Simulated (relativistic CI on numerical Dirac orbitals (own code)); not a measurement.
**Line list: Electric-dipole lines, Ts LXII**

Method of calculation: Dirac-Coulomb-Breit CI, KLI orbitals optimised for each configuration, model QED (radiative potential, 1s self-energy scaled to tabulated hydrogen-like ionisation energies up to Z = 110 and extrapolated), unscaled Slater integrals (own radial code, finite nucleus).

CI space (outside the closed core [Ar] 3d10): 4s2.4p6.4d10.4f10, 4s2.4p6.4d9.4f11, 4s2.4p6.4d8.4f12, 4s2.4p6.4d10.4f9.5s, 4s2.4p6.4d10.4f8.5s2, 4s2.4p5.4d10.4f11, 4s2.4p6.4d10.4f9.5p, 4s2.4p6.4d9.4f10.5s, 4s2.4p6.4d10.4f8.5s.5p, 4s2.4p4.4d10.4f12, 4s.4p6.4d10.4f11, 4s2.4p5.4d9.4f12, 4p6.4d10.4f12, 4s.4p6.4d9.4f12, 4p6.4d10.4f11.5s, 4p6.4d10.4f11.5p, 4p6.4d10.4f10.5s2. Levels of other configurations are missing.

| λ vac (nm) | Lower | Upper | A (s⁻¹) | gf | Branching (%) |
| --- | --- | --- | --- | --- | --- |
| 2.1165 | 4s2.4p6.4d10.4f10 5I_8 [1] | 4s2.4p6.4d9.4f11 5H°_7 [146] | 9.92e+12 | 1.00e+01 | 95.6 |
| 2.1335 | 4s2.4p6.4d10.4f10 3G_5 [2] | 4s2.4p6.4d9.4f11 3F°_4 [149] | 3.50e+12 | 2.15e+00 | 42.7 |
| 2.1340 | 4s2.4p6.4d10.4f10 5I_7 [9] | 4s2.4p6.4d9.4f11 5H°_6 [260] | 4.09e+12 | 3.63e+00 | 56.5 |
| 2.1348 | 4s2.4p6.4d10.4f10 3H_6 [4] | 4s2.4p6.4d9.4f11 3G°_5 [156] | 8.11e+12 | 6.10e+00 | 89.5 |
| 2.1356 | 4s2.4p6.4d10.4f10 5I_8 [10] | 4s2.4p6.4d9.4f11 1K°_7 [273] | 6.32e+12 | 6.48e+00 | 76.2 |
| 2.1402 | 4s2.4p6.4d10.4f10 3H_6 [13] | 4s2.4p6.4d9.4f11 3G°_5 [289] | 7.56e+12 | 5.71e+00 | 83.6 |
| 2.1505 | 4s2.4p6.4d10.4f10 3L_9 [14] | 4s2.4p6.4d9.4f11 3K°_8 [281] | 5.92e+12 | 6.98e+00 | 76.3 |
| 2.1516 | 4s2.4p6.4d10.4f10 5G_5 [19] | 4s2.4p6.4d9.4f11 5D°_4 [295] | 5.20e+12 | 3.25e+00 | 63.7 |
| 2.1562 | 4s2.4p6.4d10.4f10 3H_6 [25] | 4s2.4p6.4d9.4f11 3H°_5 [307] | 4.72e+12 | 3.62e+00 | 62.7 |
| 2.1572 | 4s2.4p6.4d10.4f10 3F_4 [5] | 4s2.4p6.4d9.4f11 3D°_3 [151] | 4.15e+12 | 2.03e+00 | 61.5 |
| 2.1684 | 4s2.4p6.4d10.4f10 3M_10 [20] | 4s2.4p6.4d9.4f11 3L°_9 [279] | 5.05e+12 | 6.76e+00 | 76.5 |
| 2.1684 | 4s2.4p6.4d10.4f10 3I_7 [18] | 4s2.4p6.4d9.4f11 3H°_6 [276] | 3.22e+12 | 2.95e+00 | 46.7 |
| 2.1684 | 4s2.4p6.4d10.4f10 3G_5 [2] | 4s2.4p6.4d9.4f11 3F°_4 [142] | 4.36e+12 | 2.77e+00 | 68.2 |
| 2.1703 | 4s2.4p6.4d10.4f10 3G_5 [2] | 4s2.4p6.4d9.4f11 3G°_5 [140] | 1.67e+12 | 1.30e+00 | 48.2 |
| 2.1704 | 4s2.4p6.4d10.4f10 3F_4 [6] | 4s2.4p6.4d9.4f11 3F°_4 [149] | 3.35e+12 | 2.13e+00 | 40.8 |
| 2.1766 | 4s2.4p6.4d10.4f10 3G_5 [2] | 4s2.4p6.4d9.4f11 3G°_5 [139] | 2.61e+12 | 2.04e+00 | 84.7 |
| 2.1855 | 4s2.4p6.4d10.4f10 3D_2 [3] | 4s2.4p6.4d9.4f11 3P°_1 [137] | 5.83e+12 | 1.25e+00 | 97.9 |
| 2.1927 | 4s2.4p6.4d10.4f10 3H_6 [4] | 4s2.4p6.4d9.4f11 3H°_6 [143] | 4.97e+12 | 4.66e+00 | 93.6 |
| 2.2051 | 4s2.4p6.4d10.4f10 3F_4 [5] | 4s2.4p6.4d9.4f11 3G°_5 [140] | 1.71e+12 | 1.37e+00 | 49.1 |
| 2.2066 | 4s2.4p6.4d10.4f10 3F_4 [6] | 4s2.4p6.4d9.4f11 3F°_4 [142] | 1.92e+12 | 1.26e+00 | 30.0 |
| 2.2086 | 4s2.4p6.4d10.4f10 5I_8 [1] | 4s2.4p6.4d9.4f11 5I°_8 [122] | 5.07e+12 | 6.31e+00 | 98.7 |
| 2.2143 | 4s2.4p6.4d10.4f10 1D_2 [7] | 4s2.4p6.4d9.4f11 1D°_2 [147] | 4.10e+12 | 1.51e+00 | 65.9 |
| 2.2301 | 4s2.4p6.4d10.4f10 3F_4 [5] | 4s2.4p6.4d9.4f11 3F°_4 [134] | 2.13e+12 | 1.43e+00 | 82.4 |
| 2.2307 | 4s2.4p6.4d10.4f10 3M_10 [20] | 4s2.4p6.4d9.4f11 3M°_10 [217] | 2.99e+12 | 4.69e+00 | 96.8 |
| 2.2325 | 4s2.4p6.4d10.4f10 3K_8 [29] | 4s2.4p6.4d9.4f11 1L°_8 [251] | 3.14e+12 | 3.98e+00 | 82.8 |
| 2.2361 | 4s2.4p6.4d10.4f10 5I_7 [9] | 4s2.4p6.4d9.4f11 3I°_7 [167] | 1.52e+12 | 1.71e+00 | 73.5 |
| 2.2387 | 4s2.4p6.4d10.4f10 3D_2 [3] | 4s2.4p6.4d9.4f11 3D°_3 [125] | 3.06e+12 | 1.61e+00 | 88.4 |
| 2.2548 | 4s2.4p6.4d10.4f10 5I_8 [10] | 4s2.4p6.4d9.4f11 3K°_8 [166] | 1.52e+12 | 1.97e+00 | 73.8 |
| 2.2877 | 4s2.4p6.4d10.4f10 3G_5 [2] | 4s2.4p6.4d9.4f11 3H°_6 [115] | 1.14e+12 | 1.16e+00 | 89.6 |
| 2.2968 | 4s2.4p6.4d10.4f10 5I_8 [1] | 4s2.4p6.4d9.4f11 5K°_9 [109] | 5.90e+11 | 8.87e-01 | 89.7 |

Terms are leading LS components. Brackets give the number of a level in order of energy, since labels repeat. The list gives strong lines, with weight on those to low levels, without lines whose two gauges differ by over a factor of 2.5, among the lowest 400 of 9932 levels, so that lines to higher ones, which can be the strongest, are missing. Levels whose partners in the same complex of configurations lie outside the list can be far off, and so can their lines. Rates are taken at the computed energies, electric ones in the length gauge.

At this charge energies of transitions that change n are usually good to better than 1 %, and those within a shell (Δn = 0) to a few per cent.

LS names give the leading component of a level, which can be under half, so a name can repeat, a term be missing and a line seem to break the LS rules.

Cost: the run behind this took 24 s of wall time on one thread (processor not recorded).
